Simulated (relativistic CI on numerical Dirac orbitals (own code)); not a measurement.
Cn XXXI: q coefficients and field-shift factors

Computed by Dirac-Coulomb-Breit CI, separate exchange-only KLI orbitals for each configuration, derivatives by finite differences, unscaled Slater integrals, QED left out (own radial code, finite nucleus).

Configurations in the expansion (outside the closed core [Xe] 4f14 5d10): 5f2 6s2, 5f4, 5f3 6s, 5f2 6s 6p, 5f3 6p, 6s2 6p2, 5f 6s2 6p, 5f 6s 6p2. Levels of other configurations are missing.

With x = (α/α₀)² − 1 an excitation energy changes as ω = ω₀ + qx; K = 2q/ω₀ is the relative enhancement. Terms are leading LS components, so labels can repeat. The field-shift factor is F = δν/δ⟨r²⟩ for the transition from the lowest level.

Lowest level 5f4 5I_4.

| Level | ω₀ (cm⁻¹) | q (cm⁻¹) | F (GHz/fm²) |
| --- | --- | --- | --- |
| 5f4 3F_2 | 23392.7 | -9118 | 13.9 |
| 5f4 5I_5 | 51706.2 | 58480 | 16.2 |
| 5f3 6s 5I°_4 | 63986.4 | -1.612e+06 | 11500 |
| 5f4 5I_4 | 66469.5 | 49960 | 25.4 |
| 5f4 5F_1 | 70000.6 | 54570 | 11.3 |
| 5f4 3P_0 | 71327.2 | -17320 | 119 |
| 5f4 5I_6 | 71980.4 | 62510 | 15.4 |
| 5f3 6s 5I°_5 | 77080.2 | -1.602e+06 | 11400 |
| 5f4 3G_3 | 77334.2 | 52230 | 24.4 |
| 5f4 3K_7 | 77616.5 | 58690 | 10.3 |
| 5f4 5G_2 | 78802.9 | 54150 | 13.2 |
| 5f4 3M_8 | 81194.7 | 55850 | 9.94 |
| 5f4 5G_3 | 81418.6 | 52010 | 26.7 |

At this charge transitions that keep the count of f electrons are usually good to a few per cent. Terms inside the open d or f shell come out 10 to 20 % too wide with unscaled integrals. Levels that differ in their count of f electrons can be misplaced by several ten thousand cm⁻¹, since the correlation energy of f electrons is missing or only estimated; rates across such gaps can be off by orders of magnitude.

Question: Which transition from the lowest level has the largest |K|?

Answer: 5f3 6s 5I°_4 at 63986.4 cm⁻¹, K = -50.4.
